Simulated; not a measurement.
Born–Oppenheimer molecular dynamics of C3H9BO (14 atoms, charge 0, multiplicity 1). It starts from a rough guess of a transition structure, not a stationary point.

Method: UKS revPBE/6-31G.

| Quantity | Value |
| --- | --- |
| ensemble | NVE (velocity Verlet) |
| time step | 0.5 fs |
| steps asked | 150 |
| starting velocities drawn for | 300 K |
| seed | 532004 |

Frames 1 fs apart, positions in Å, forces in eV/Å.

Velocities at 60.0 fs (Å/ps):

```
B -26.26 6.41 2.83
C 5.88 -5.02 2.43
C -3.39 10.69 4.89
O 5.88 -0.70 -7.59
H 12.38 10.38 62.50
C 6.74 -8.33 -4.22
H 29.39 -62.11 -60.12
H 0.27 12.26 20.19
H 22.73 3.53 3.91
H 0.81 -11.35 -0.87
H -0.26 23.31 9.82
H -23.75 -0.44 -14.53
H 20.33 10.77 32.11
H 16.22 -12.27 0.24
```

```xyz
14
Properties=species:S:1:pos:R:3:forces:R:3 time_fs=60.0 energy_less_start_eV=-1.134 T=1033
B -0.049 0.499 0.968 -2.57 0.13 -5.37
C 1.034 -0.152 -0.149 0.15 0.22 2.62
C 0.664 -1.374 -1.033 -0.10 0.25 -1.50
O 0.023 0.858 2.251 5.95 -2.67 -1.34
H -0.653 1.205 2.697 -4.93 2.61 3.06
C -1.620 0.985 0.153 1.10 -0.57 1.49
H 1.950 -0.538 0.340 0.15 0.29 0.62
H 1.457 0.702 -0.748 -0.69 -0.33 -0.07
H 1.622 -1.430 -1.624 -0.71 -0.89 -0.06
H -0.149 -1.170 -1.784 0.31 -0.03 0.50
H 0.417 -2.378 -0.559 0.45 1.16 0.02
H -2.311 0.142 -0.007 0.16 -0.64 -0.04
H -2.211 1.621 0.846 0.19 0.34 -0.03
H -1.578 1.485 -0.831 0.52 0.12 0.09
14
Properties=species:S:1:pos:R:3:forces:R:3 time_fs=61.0 energy_less_start_eV=-1.360 T=1172
B -0.077 0.506 0.969 -2.06 -0.29 -5.61
C 1.040 -0.157 -0.145 0.27 0.25 2.68
C 0.661 -1.364 -1.029 0.37 0.23 -1.99
O 0.030 0.856 2.243 2.43 -0.71 1.37
H -0.660 1.226 2.772 -1.38 0.75 0.66
C -1.613 0.976 0.149 0.44 -0.53 2.02
H 1.980 -0.598 0.283 -0.25 0.75 0.83
H 1.454 0.712 -0.728 -0.62 -0.37 -0.13
H 1.641 -1.430 -1.620 -1.18 -0.85 0.11
H -0.147 -1.181 -1.782 0.20 0.08 0.37
H 0.419 -2.350 -0.549 0.38 0.79 0.17
H -2.333 0.139 -0.022 0.47 -0.24 0.12
H -2.190 1.633 0.878 0.44 -0.09 -0.62
H -1.559 1.474 -0.830 0.49 0.24 0.01
14
Properties=species:S:1:pos:R:3:forces:R:3 time_fs=62.0 energy_less_start_eV=-1.291 T=1131
B -0.106 0.512 0.964 -1.59 -0.60 -5.45
C 1.046 -0.161 -0.140 0.37 0.19 2.62
C 0.658 -1.353 -1.026 0.75 0.32 -2.25
O 0.039 0.854 2.236 -0.02 0.73 3.61
H -0.681 1.254 2.853 1.12 -0.68 -1.57
C -1.606 0.967 0.148 -0.08 -0.48 2.30
H 2.007 -0.651 0.234 -0.63 1.19 1.02
H 1.445 0.719 -0.709 -0.50 -0.35 -0.19
H 1.648 -1.439 -1.615 -1.39 -0.77 0.16
H -0.143 -1.192 -1.777 -0.01 0.21 0.16
H 0.424 -2.314 -0.538 0.24 0.23 0.39
H -2.351 0.134 -0.035 0.76 0.12 0.26
H -2.164 1.644 0.903 0.54 -0.41 -1.05
H -1.536 1.464 -0.829 0.44 0.30 -0.01
14
Properties=species:S:1:pos:R:3:forces:R:3 time_fs=63.0 energy_less_start_eV=-1.085 T=1001
B -0.136 0.517 0.955 -1.02 -0.81 -4.83
C 1.052 -0.166 -0.132 0.35 0.14 2.42
C 0.655 -1.341 -1.026 0.98 0.43 -2.28
O 0.048 0.853 2.231 -0.99 1.25 4.35
H -0.693 1.276 2.920 2.06 -1.27 -2.68
C -1.598 0.958 0.147 -0.40 -0.36 2.26
H 2.028 -0.693 0.195 -0.88 1.53 1.21
H 1.431 0.723 -0.693 -0.34 -0.26 -0.25
H 1.643 -1.456 -1.609 -1.34 -0.66 0.09
H -0.139 -1.200 -1.771 -0.27 0.33 -0.07
H 0.432 -2.276 -0.522 0.06 -0.37 0.62
H -2.362 0.130 -0.046 0.94 0.36 0.35
H -2.133 1.652 0.919 0.48 -0.57 -1.27
H -1.508 1.458 -0.829 0.37 0.27 0.06
14
Properties=species:S:1:pos:R:3:forces:R:3 time_fs=64.0 energy_less_start_eV=-1.000 T=946
B -0.168 0.522 0.941 -0.23 -0.99 -3.82
C 1.059 -0.170 -0.122 0.14 0.17 2.10
C 0.654 -1.330 -1.027 0.95 0.39 -2.03
O 0.056 0.852 2.229 -1.33 1.28 4.08
H -0.685 1.287 2.962 2.24 -1.43 -3.06
C -1.591 0.948 0.149 -0.54 -0.15 1.92
H 2.041 -0.720 0.168 -0.97 1.71 1.40
H 1.414 0.724 -0.678 -0.16 -0.13 -0.31
H 1.624 -1.478 -1.602 -1.03 -0.54 -0.09
H -0.137 -1.206 -1.765 -0.50 0.41 -0.23
H 0.441 -2.241 -0.501 -0.11 -0.78 0.74
H -2.364 0.129 -0.054 0.97 0.44 0.39
H -2.098 1.653 0.922 0.29 -0.55 -1.28
H -1.477 1.454 -0.827 0.29 0.17 0.20
14
Properties=species:S:1:pos:R:3:forces:R:3 time_fs=65.0 energy_less_start_eV=-1.104 T=1012
B -0.200 0.526 0.924 0.82 -1.20 -2.58
C 1.066 -0.175 -0.111 -0.28 0.33 1.68
C 0.653 -1.318 -1.029 0.58 0.07 -1.49
O 0.064 0.852 2.229 -1.44 1.08 3.23
H -0.656 1.284 2.974 2.06 -1.37 -3.01
C -1.584 0.938 0.152 -0.52 0.13 1.33
H 2.045 -0.731 0.153 -0.87 1.73 1.55
H 1.396 0.724 -0.667 0.01 0.00 -0.34
H 1.596 -1.506 -1.595 -0.50 -0.44 -0.36
H -0.141 -1.207 -1.762 -0.62 0.46 -0.27
H 0.448 -2.214 -0.473 -0.24 -0.83 0.63
H -2.357 0.132 -0.058 0.83 0.35 0.37
H -2.060 1.650 0.913 -0.04 -0.35 -1.06
H -1.443 1.452 -0.824 0.19 0.03 0.34
14
Properties=species:S:1:pos:R:3:forces:R:3 time_fs=66.0 energy_less_start_eV=-1.312 T=1144
B -0.231 0.529 0.904 2.13 -1.45 -1.24
C 1.072 -0.179 -0.098 -0.90 0.66 1.14
C 0.652 -1.306 -1.033 -0.05 -0.47 -0.75
O 0.071 0.853 2.231 -1.25 0.65 1.86
H -0.608 1.268 2.959 1.50 -1.04 -2.46
C -1.578 0.929 0.157 -0.39 0.44 0.56
H 2.040 -0.725 0.154 -0.59 1.55 1.67
H 1.377 0.724 -0.659 0.16 0.09 -0.33
H 1.564 -1.538 -1.593 0.14 -0.37 -0.66
H -0.150 -1.204 -1.761 -0.58 0.46 -0.16
H 0.453 -2.194 -0.439 -0.31 -0.55 0.28
H -2.342 0.139 -0.058 0.53 0.11 0.28
H -2.023 1.644 0.895 -0.45 0.03 -0.63
H -1.408 1.449 -0.818 0.08 -0.11 0.43
14
Properties=species:S:1:pos:R:3:forces:R:3 time_fs=67.0 energy_less_start_eV=-1.423 T=1213
B -0.260 0.531 0.884 3.62 -1.75 0.14
C 1.078 -0.182 -0.084 -1.69 1.16 0.50
C 0.652 -1.294 -1.037 -0.67 -1.06 0.00
O 0.077 0.854 2.234 -0.31 -0.26 -0.39
H -0.545 1.242 2.920 0.13 -0.20 -0.94
C -1.572 0.919 0.161 -0.25 0.75 -0.30
H 2.030 -0.705 0.171 -0.14 1.21 1.76
H 1.360 0.725 -0.654 0.26 0.12 -0.25
H 1.532 -1.573 -1.596 0.64 -0.31 -0.86
H -0.165 -1.197 -1.761 -0.40 0.44 0.07
H 0.455 -2.180 -0.402 -0.35 -0.15 -0.20
H -2.322 0.146 -0.056 0.08 -0.26 0.13
H -1.990 1.637 0.870 -0.91 0.53 -0.07
H -1.371 1.446 -0.807 -0.02 -0.22 0.42
14
Properties=species:S:1:pos:R:3:forces:R:3 time_fs=68.0 energy_less_start_eV=-1.205 T=1073
B -0.285 0.531 0.864 5.13 -2.04 1.46
C 1.083 -0.185 -0.070 -2.52 1.72 -0.22
C 0.651 -1.284 -1.042 -0.96 -1.61 0.54
O 0.083 0.855 2.237 1.83 -1.94 -3.92
H -0.482 1.215 2.873 -2.39 1.43 1.99
C -1.566 0.911 0.166 -0.29 1.08 -1.04
H 2.019 -0.673 0.204 0.37 0.78 1.81
H 1.346 0.727 -0.651 0.34 0.08 -0.12
H 1.507 -1.611 -1.608 0.79 -0.18 -0.84
H -0.183 -1.186 -1.761 -0.15 0.42 0.33
H 0.454 -2.167 -0.367 -0.38 0.20 -0.66
H -2.301 0.151 -0.053 -0.40 -0.65 -0.05
H -1.965 1.636 0.845 -1.28 0.98 0.43
H -1.335 1.441 -0.792 -0.11 -0.28 0.28
14
Properties=species:S:1:pos:R:3:forces:R:3 time_fs=69.0 energy_less_start_eV=-0.826 T=837
B -0.307 0.529 0.845 6.48 -2.28 2.64
C 1.085 -0.186 -0.057 -3.13 2.18 -0.89
C 0.649 -1.274 -1.046 -0.83 -2.08 0.81
O 0.090 0.855 2.237 3.72 -3.43 -6.88
H -0.442 1.201 2.845 -4.55 2.87 4.52
C -1.561 0.903 0.170 -0.71 1.50 -1.47
H 2.011 -0.634 0.255 0.70 0.41 1.77
H 1.335 0.730 -0.649 0.38 0.01 0.04
H 1.489 -1.651 -1.627 0.56 0.09 -0.56
H -0.203 -1.170 -1.757 0.10 0.39 0.55
H 0.449 -2.152 -0.338 -0.39 0.38 -1.00
H -2.284 0.150 -0.050 -0.74 -0.89 -0.20
H -1.953 1.644 0.824 -1.42 1.11 0.64
H -1.300 1.433 -0.775 -0.18 -0.28 0.04
14
Properties=species:S:1:pos:R:3:forces:R:3 time_fs=70.0 energy_less_start_eV=-0.880 T=867
B -0.322 0.526 0.828 7.45 -2.40 3.59
C 1.085 -0.185 -0.043 -3.22 2.38 -1.34
C 0.646 -1.267 -1.049 -0.42 -2.45 0.88
O 0.099 0.853 2.234 2.47 -2.74 -5.75
H -0.443 1.214 2.857 -3.38 2.13 3.16
C -1.556 0.896 0.172 -1.58 1.95 -1.53
H 2.010 -0.590 0.322 0.58 0.24 1.53
H 1.327 0.733 -0.648 0.41 -0.06 0.19
H 1.476 -1.690 -1.652 0.14 0.45 -0.15
H -0.222 -1.151 -1.749 0.29 0.38 0.66
H 0.440 -2.134 -0.319 -0.40 0.39 -1.19
H -2.274 0.141 -0.049 -0.81 -0.83 -0.26
H -1.954 1.663 0.808 -1.28 0.79 0.48
H -1.266 1.422 -0.758 -0.24 -0.22 -0.27
14
Properties=species:S:1:pos:R:3:forces:R:3 time_fs=71.0 energy_less_start_eV=-1.068 T=985
B -0.331 0.520 0.814 7.94 -2.38 4.26
C 1.083 -0.183 -0.031 -2.72 2.30 -1.41
C 0.644 -1.261 -1.052 0.05 -2.62 0.89
O 0.109 0.849 2.227 -0.17 -0.98 -2.66
H -0.476 1.246 2.899 -0.71 0.31 -0.03
C -1.552 0.891 0.173 -2.67 2.27 -1.37
H 2.014 -0.545 0.404 -0.04 0.24 1.01
H 1.323 0.735 -0.644 0.43 -0.10 0.31
H 1.464 -1.725 -1.679 -0.27 0.80 0.26
H -0.238 -1.128 -1.734 0.40 0.37 0.66
H 0.428 -2.112 -0.311 -0.42 0.24 -1.20
H -2.272 0.123 -0.050 -0.59 -0.49 -0.24
H -1.967 1.688 0.797 -0.94 0.17 0.11
H -1.235 1.410 -0.743 -0.29 -0.13 -0.58
```

Of the whole run (75 fs, mean temperature of the second half 970 K): The conserved energy stayed within 0.98 meV per atom of its start (net change 0.13 meV per atom), so the integration is sound. The system heated up, since it started high on the potential surface and ran downhill. A run of 0.075 ps of so small a system gives no equilibrium averages. The orbitals stay closed-shell, which can raise the energy where a bond breaks towards radicals; this wasn't checked here. Limits of this set-up: no polarisation functions.

Time of the run: 10 min on 1 thread of Arm Neoverse V2, on a shared host, peak memory 0.14 GiB.
